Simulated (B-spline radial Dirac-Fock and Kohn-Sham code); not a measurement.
# X-ray scattering factor of Ds¹⁰¹⁺

System: Ds¹⁰¹⁺ in the configuration [He] 2s2 2p5 (predicted ground configuration).

These are calculated numbers from an atomic code on a B-spline grid; the model is Dirac-Fock orbitals of the configuration average with a finite nucleus. f₀ is the Fourier transform of the spherical electron density, S the Waller-Hartree incoherent function, and s = sin θ/λ. The electron scattering factor follows from the Mott-Bethe formula f_e = 0.023934 Å⁻¹·(Z − f₀)/s².

| s (Å⁻¹) | f₀ | S | f_e (Å) |
| --- | --- | --- | --- |
| 0 | 9.000 | 0.000 | – |
| 0.09 | 8.999 | 0.001 | 298.439 |
| 0.11 | 8.999 | 0.002 | 199.782 |
| 0.13 | 8.998 | 0.002 | 143.040 |
| 0.16 | 8.997 | 0.004 | 94.430 |
| 0.19 | 8.996 | 0.005 | 66.965 |
| 0.24 | 8.994 | 0.008 | 41.970 |
| 0.29 | 8.991 | 0.012 | 28.746 |
| 0.35 | 8.987 | 0.017 | 19.736 |
| 0.43 | 8.980 | 0.025 | 13.076 |
| 0.52 | 8.971 | 0.037 | 8.942 |
| 0.64 | 8.956 | 0.056 | 5.904 |
| 0.77 | 8.936 | 0.081 | 4.080 |
| 0.94 | 8.905 | 0.120 | 2.738 |
| 1.15 | 8.859 | 0.178 | 1.830 |
| 1.4 | 8.792 | 0.262 | 1.236 |
| 1.71 | 8.692 | 0.386 | 0.829 |
| 2.08 | 8.549 | 0.562 | 0.561 |
| 2.54 | 8.341 | 0.815 | 0.377 |
| 3.09 | 8.050 | 1.162 | 0.256 |
| 3.77 | 7.641 | 1.637 | 0.172 |
| 4.59 | 7.096 | 2.249 | 0.117 |
| 5.59 | 6.394 | 3.004 | 0.079 |

f₀ starts at the number of electrons, 9. The sum of ⟨r²⟩ over the electrons is 0.01469 bohr². For an ion f_e diverges as s goes to zero, because of the net charge.
